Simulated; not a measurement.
C2H6GeO can be A, `C=[CH][GeH2][OH]`, or B, `C[C](=O)[GeH3]`.

Computed with an electronic-structure code on PBE0-D4/def2-TZVP structures; ΔE is electronic, products minus reactants. CBS: MP2 limit from def2 TZ/QZ plus the TZ coupled-cluster correction, frozen cores. DFT in def2-TZVPP. B3LYP here is the variant with VWN-RPA as its local correlation; programs differ in this. For Ge outer-core shells are correlated without core-valence functions, which leaves a few kJ/mol of doubt a bond. Scalar relativity is left out up to krypton. Each species was taken in one conformer, which may not be the lowest.

(1) Which is lower in electronic energy at CCSD(T)/CBS, and by how much? (An estimate is asked.)

(2) Give E(B) − E(A) in kcal/mol with ωB97M-V, HF/def2-TZVPP, CCSD/def2-TZVPP, MP2/def2-TZVPP, B3LYP-D4, B3LYP, PBE0-D4. (Best estimate.)

Largest T1 diagnostic: 0.014.

Answers

(1) The program gave: A, by 14.3 kcal/mol.

(2) The calculation gave: ωB97M-V 11.8, HF/def2-TZVPP 13.8, CCSD/def2-TZVPP 14.2, MP2/def2-TZVPP 15.3, B3LYP-D4 10.4, B3LYP 10.1, PBE0-D4 9.6. None reverses the order clearly.

From PBE to PBE0 (25 % exact exchange), in def2-TZVPP and without D4, E(B) − E(A) moves by +2.4 kcal/mol.

Wall-clock times of runs on species here (10 atoms): PBE0-D4/def2-TZVPP single point (2 runs), 2.3 s each; B97M-V/def2-TZVPP single point, 8 s; PBE0-D4/def2-TZVP relaxation (2 runs), 15 to 21 s each; PBE0-D4/def2-TZVP vibrational analysis, 1.8 min. They ran on 4 threads of Arm Neoverse V2. The hosts were shared, and the program was a development build.
